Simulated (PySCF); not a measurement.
**Sm(C4H4): from a saddle point downhill**

PySCF 2.14.0, RKS PBE, Sm lcecp-0-SVP with ECP52, C def2-SVP, H def2-SVP; non-relativistic Hamiltonian with scalar-relativistic core potentials where named; density fitting; no spin-orbit coupling. Relaxed within the symmetry of its start, the geometry (C4v) is

```xyz
9

Sm    0.0000    0.0000   -0.6058
C     1.0364    0.0000    1.7556
C     0.0000    1.0364    1.7556
C    -1.0364    0.0000    1.7556
C     0.0000   -1.0364    1.7556
H     2.1239    0.0000    1.9250
H     0.0000    2.1239    1.9250
H    -2.1239    0.0000    1.9250
H     0.0000   -2.1239    1.9250
```

and its lowest harmonic modes are -284, -284, 312, 345, 345, 622 cm⁻¹ (negative: unstable). It was moved along the lowest mode and relaxed again.

Where does it end, and how much lower?

In Cs, 0.022 eV lower, after 10 steps:
```xyz
9

Sm    0.0485    0.0901   -0.6339
C     1.0390   -0.0432    1.6705
C    -0.0312    1.0263    1.6955
C    -1.0349   -0.0360    1.8179
C    -0.0197   -1.0503    1.7959
H     2.0717   -0.0212    2.0537
H    -0.0015    2.0500    2.1012
H    -2.1384   -0.0484    1.8351
H    -0.0315   -2.1542    1.7806
```

How do the contacts change?


```csv
contact,saddle (Å),end (Å)
Sm1–C2 (C4H4),2.579,2.512
Sm1–C3 (C4H4),2.579,2.512
```


Is the end a minimum?

Yes; lowest modes 188, 235, 331, 451, 485, 640 cm⁻¹.

An lcecp potential fixes the number of 4f electrons, so in runs with it no electron can move into or out of that shell.

State: singlet in the valence, with the 4f electrons in the core potential.

Time and hardware: 4 timed runs behind this (inputs of 9 atoms) took 60 s to 2.6 min of wall time each, on 2 threads of Arm Neoverse V1. The hosts were shared with other jobs, which can slow a run.
